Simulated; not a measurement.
Reactions of CH4FNZn, SMILES `N[CH2][Zn][F]`.

Calculated with an electronic-structure code (gas phase, PBE0-D4/def2-TZVP geometries, no zero-point term in ΔE). CBS: MP2 limit from def2 TZ/QZ plus the TZ coupled-cluster correction, frozen cores. This one scheme is used for every species. Scalar relativity is left out up to krypton. One conformer a species, not always the lowest.

Problem. Order these by ΔE at CCSD(T)/CBS, lowest first. (Estimate.)
A. `N[CH2][Zn][F]` + H₂S → `[F][Zn][CH2]S` + NH₃
B. `N[CH2][Zn][F]` + `OB(O)O` → `OB(O)[O][Zn][F]` + CH₃NH₂
C. `N[CH2][Zn][F]` + CH₃SH → `C[S][Zn][F]` + CH₃NH₂
D. `N[CH2][Zn][F]` + BH₃ → `[BH2][Zn][F]` + CH₃NH₂
E. `N[CH2][Zn][F]` + HCl → `[F][Zn][Cl]` + CH₃NH₂
F. `N[CH2][Zn][F]` + silanol → `NCO[SiH3]` + `[F][ZnH]`

Solution. E (-1.55 eV), C (-1.09 eV), B (-0.56 eV), A (-0.43 eV), D (-0.25 eV), F (+0.24 eV).

Largest T1 diagnostic: 0.018, for `[F][ZnH]`.

Wall times of runs on species here: PBE0-D4/def2-TZVP vibrational analysis (14 runs), 1.5 s to 2.6 min each. They ran on 2 to 4 threads of various AMD EPYC, Arm Neoverse and Intel Xeon processors (where recorded). Some shared hosts; development build.
